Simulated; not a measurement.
C₂H₁₀N₂Si, SMILES `CC(N)[SiH2]N` at its PBE0-D4/def2-TZVP geometry, where that method's forces vanish. Total charge 0; spin multiplicity 1.

```tsv
atom	x (Å)	y (Å)	z (Å)
C1	-1.922	-0.073	-0.004
C2	-0.498	-0.062	0.523
N3	0.013	-1.432	0.611
Si4	0.664	0.846	-0.654
N5	2.300	0.418	-0.307
H6	-1.971	-0.563	-0.980
H7	-2.589	-0.615	0.676
H8	-2.317	0.941	-0.108
H9	-0.494	0.458	1.496
H10	-0.603	-2.010	1.172
H11	0.922	-1.436	1.058
H12	0.561	2.321	-0.468
H13	0.251	0.499	-2.046
H14	3.000	1.142	-0.283
H15	2.681	-0.433	-0.688
```

Problem. For each bond, give half the difference of the two atoms' forces along it (eV/Å; positive pushes the atoms apart) under PBE-D4, r2SCAN-D4, B3LYP-D4, ωB97M-V in def2-TZVPP. (Best estimate.)

Solution. The calculation gave: 
```tsv
bond	length (Å)	PBE-D4	r2SCAN-D4	B3LYP-D4	ωB97M-V
C1–C2	1.518	-0.01	0.09	0.14	0.16
C1–H6	1.093	0.11	-0.03	-0.07	-0.07
C1–H7	1.096	0.12	-0.03	-0.07	-0.09
C1–H8	1.093	0.09	-0.03	-0.07	-0.07
C2–N3	1.464	0.11	0.22	0.25	0.25
C2–Si4	1.887	0.00	-0.03	0.00	-0.09
C2–H9	1.103	0.09	-0.04	-0.12	-0.15
N3–H10	1.014	0.25	0.01	-0.06	-0.07
N3–H11	1.013	0.23	-0.01	-0.07	-0.07
Si4–N5	1.726	0.09	0.00	0.10	0.11
Si4–H12	1.491	0.04	-0.03	-0.12	-0.12
Si4–H13	1.493	0.03	-0.03	-0.11	-0.13
N5–H14	1.006	0.19	0.02	-0.02	-0.02
N5–H15	1.008	0.20	0.02	-0.02	-0.03
```

B3LYP here is the variant with VWN-RPA as its local correlation; programs differ in this.

Results of the Gaussian-basis code of the program.

Wall-clock times of runs on this molecule (15 atoms): PBE-D4/def2-TZVPP single point, 2.8 s; PBE0-D4/def2-TZVPP single point, 3.2 s; B3LYP-D4/def2-TZVPP single point, 5.5 s; r2SCAN-D4/def2-TZVPP single point, 5.5 s; wB97M-V/def2-TZVPP single point, 13 s; PBE0-D4/def2-TZVP relaxation, 36 s. They ran on 4 threads of Arm Neoverse V2. The hosts were shared with other jobs. The program was a development build.
